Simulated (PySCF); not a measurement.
**NQR parameters of SMILES [Cl][Au]([Cl])([Cl])<-[n]1ccccc1, C$_{5}$H$_{5}$AuCl$_{3}$N**

Geometry (Å), atoms numbered from 1 in this order:
```xyz
15

Au    0.042    2.534   -0.002
Cl    1.673    2.506    1.628
Cl    0.078    4.804   -0.016
Cl   -1.592    2.538   -1.629
N     0.009    0.441    0.004
C    -0.164   -0.226   -1.147
C    -0.189   -1.613   -1.182
C    -0.045   -2.322    0.007
C     0.128   -1.615    1.194
C     0.158   -0.228    1.156
H    -0.316    0.384   -2.039
H    -0.326   -2.120   -2.138
H    -0.067   -3.414    0.009
H     0.245   -2.125    2.151
H     0.333    0.378    2.047
```

Calculated values (PySCF integrals, density fitting): field gradients with picture change, PBE0/pcSseg-1 (x2c-TZVPall-2c with s functions decontracted on Au, pcSseg-1 with s functions decontracted on Cl), two-component X2C with spin–orbit coupling (screened-nuclear two-electron part), no solvent, finite nuclei, PBE0-D3(BJ)/def2-SVP geometry.

Quadrupole moments (barn): 197Au 0.547, 35Cl -0.08165, 14N 0.02044. Density functionals give field gradients at transition metals only roughly, most of all for d10 centres.

Task: Give Vzz, the asymmetry η and eQq/h.

Result: 
```json
{"nucleus": "197Au", "atoms": "Au1", "Vzz (au)": "0.801", "η": "0.41", "eQq/h (MHz)": "102.9"}
{"nucleus": "35Cl", "atoms": "Cl2/Cl4", "Vzz (au)": "3.317", "η": "0.09", "eQq/h (MHz)": "-63.6"}
{"nucleus": "35Cl", "atoms": "Cl3", "Vzz (au)": "3.936", "η": "0.12", "eQq/h (MHz)": "-75.5"}
{"nucleus": "14N", "atoms": "N5", "Vzz (au)": "-0.282", "η": "0.19", "eQq/h (MHz)": "-1.35"}
```

Task: Where would the pure NQR of 197Au at Au1 lie?

Result: I = 3/2: ν = ½|eQq/h|(1 + η²/3)^½ = 53 MHz, an estimate for the free molecule; solids mostly lie some per cent lower.

Task: What do the heavy atoms' gradients become without picture change?

Result: 
```tsv
atoms	with picture change	without
Au1	0.801	2.801
```

Vzz in au. Without picture change the untransformed operator acts on decoupled orbitals, whose amplitude near the nucleus is too large.

Cost: the PySCF run behind this (15 atoms in its input) took 43 min (wall time) on one thread of Arm Neoverse N1, with a peak memory of 2.9 GiB. The host was shared with other jobs.
